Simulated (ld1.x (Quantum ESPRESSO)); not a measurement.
**Debugging a pseudopotential input (uranium, ld1.x (Quantum ESPRESSO) 7.5)**

Command:

```bash
ld1.x < U.in > U.out
```

Input:

```
&input
   title='U', zed=92., rel=0, dft='PBESOL', iswitch=3,
   config='[Rn] 5f2.5 6d1.5 7s2 7p0',
   nld=4, rlderiv=4.30, eminld=-5.0, emaxld=5.0, deld=0.02
 /
 &inputp
   pseudotype=3, tm=.true., lloc=-2, rcloc=2.95,
   nlcc=.true., new_core_ps=.true.,
   which_augfun='PSQ', rmatch_augfun=1.60,
   file_pseudopw='U.UPF', file_wfcaegen='ae.wfc', file_wfcncgen='nc.wfc', file_beta='beta', file_chi='chi', file_wfcusgen='us.wfc'
 /
8
6S  1  0   2.00   0.00  2.10  2.40  0.0
7S  2  0   2.00   0.00  2.10  2.40  0.0
6P  2  1   6.00   0.00  2.40  2.60  0.0
7P  3  1   0.00   0.00  2.40  2.60  0.0
6D  3  2   1.50   0.00  3.55  3.95  0.0
6D  3  2   0.00   0.10  3.55  3.95  0.0
5F  4  3   2.50   0.00  1.55  1.70  0.0
5F  4  3   0.00  -0.25  1.55  1.70  0.0
 &test
   configts(1)='6s2 6p6 6d1.5 7s2 7p0'
 /
```

This is an input that runs to its end, with one change: 5f left out of the test configuration.

Q: How does the run end?

A: The program refuses the input: "ld1_readin: found noninteger valence  11.50, if you want this specify zval in inputp".

```
Program LD1 v.7.5

 %%%%%%%%%%%%%%%%%%%%%%%%%%%%%%%%%%%%%%%%%%%%%%%%%%%%%%%%%%%%%%%%%%%%%%%%%%%%%%
     Error in routine ld1_readin (1):
     found noninteger valence  11.50, if you want this specify zval in inputp
 %%%%%%%%%%%%%%%%%%%%%%%%%%%%%%%%%%%%%%%%%%%%%%%%%%%%%%%%%%%%%%%%%%%%%%%%%%%%%%

     stopping ...
```
